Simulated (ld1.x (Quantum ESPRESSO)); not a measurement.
**ruthenium (Ru) ultrasoft: all-electron and pseudo phase curves**

ld1.x (Quantum ESPRESSO) 7.5 input, shortened:

```
&input
   title='Ru', zed=44., rel=2, dft='PBE', iswitch=3,
   config='[Kr] 4d7 5s0 5p0', rel_dist='average'
 /
 &inputp
   pseudotype=3, tm=.true., lloc=-1, rcloc=2.85,
   nlcc=.false.
 /
6
5S  1  0   0.00   0.00  2.40  2.95  0.0
5S  1  0   0.00   1.10  2.40  2.95  0.0
4P  2  1   6.00   0.00  1.50  1.75  0.0
5P  3  1   0.00   0.00  1.50  1.75  0.0
4D  3  2   7.00   0.00  1.05  1.30  0.0
4D  3  2   0.00   4.10  1.05  1.30  0.0
 &test
   configts(1)='4p6 4d7 5s0 5p0'
 /
```

Open shells are filled in proportion to 2j + 1 (rel_dist='average').

The phase is arctan(r·u′/u) with u = r·R(r), unwrapped; energies in Ry, scanned from -6 to 5 Ry. A pole is an energy at which the radial function vanishes at the test radius. The pseudo phase is shifted by a multiple of π to meet the all-electron one at the reference energy, and phase errors are pseudo minus all-electron; the curves can meet again beyond the range given. Levels narrower than the energy grid can be missing from the lists of poles. n/a: not evaluated, since a narrow level or a reset projector energy made the automatic matching unsafe.

Question: For each channel, where are the poles, and over which energies does the pseudopotential scatter like the atom?

Answer:

```json
{"channel": "s", "radius (bohr)": "3.19", "reference energy (Ry)": "-0.77", "poles, all-electron": "0.30", "poles, pseudo": "0.30, 3.61", "unbroken range about the reference energy with phases within 0.05 rad": "below 2.7", "phase error 1 Ry above the reference energy (rad)": "-0.000"}
{"channel": "p1/2", "radius (bohr)": "3.19", "reference energy (Ry)": "-0.46", "poles, all-electron": "1.12", "poles, pseudo": "0.40, 2.17", "unbroken range about the reference energy with phases within 0.05 rad": "n/a", "phase error 1 Ry above the reference energy (rad)": "n/a"}
{"channel": "p3/2", "radius (bohr)": "3.19", "reference energy (Ry)": "-0.45", "poles, all-electron": "-3.87, 1.23", "poles, pseudo": "-3.86, -0.12, 2.23", "unbroken range about the reference energy with phases within 0.05 rad": "not even at the reference energy", "phase error 1 Ry above the reference energy (rad)": "-2.913"}
{"channel": "d3/2", "radius (bohr)": "3.19", "reference energy (Ry)": "-0.94", "poles, all-electron": "-0.81, 2.92", "poles, pseudo": "-0.81, 2.92", "unbroken range about the reference energy with phases within 0.05 rad": "the whole range", "phase error 1 Ry above the reference energy (rad)": "+0.002"}
{"channel": "d5/2", "radius (bohr)": "3.19", "reference energy (Ry)": "-0.91", "poles, all-electron": "-0.78, 2.95", "poles, pseudo": "-0.78, 2.95", "unbroken range about the reference energy with phases within 0.05 rad": "the whole range", "phase error 1 Ry above the reference energy (rad)": "+0.002"}
```

A Bessel basis up to 400 Ry misses an occupied level by 0.60 Ry, so cutoffs and ghosts were not judged.

Phases in the p3/2 channel:

```csv
E (Ry),all-electron,pseudo
-6.00,1.432,1.432
-5.48,1.424,1.425
-4.96,1.415,1.415
-4.44,1.401,1.402
-3.92,1.307,1.308
-3.40,-1.759,-1.758
-2.88,-1.785,-1.783
-2.36,-1.819,-1.815
-1.84,-1.873,-1.862
-1.32,-1.975,-1.944
-0.80,-2.257,-2.127
-0.28,-3.502,-2.754
0.24,-4.407,-7.142
0.76,-4.622,-7.585
1.28,-4.720,-7.735
1.80,-4.790,-7.811
2.32,-4.860,-7.862
2.84,-4.964,-7.903
3.36,-5.205,-7.941
3.88,-6.282,-7.984
4.40,-7.391,-8.040
4.92,-7.633,-8.131
```

Run time: the calculation behind this needed 1.2 s (wall time) on one thread (processor not recorded).
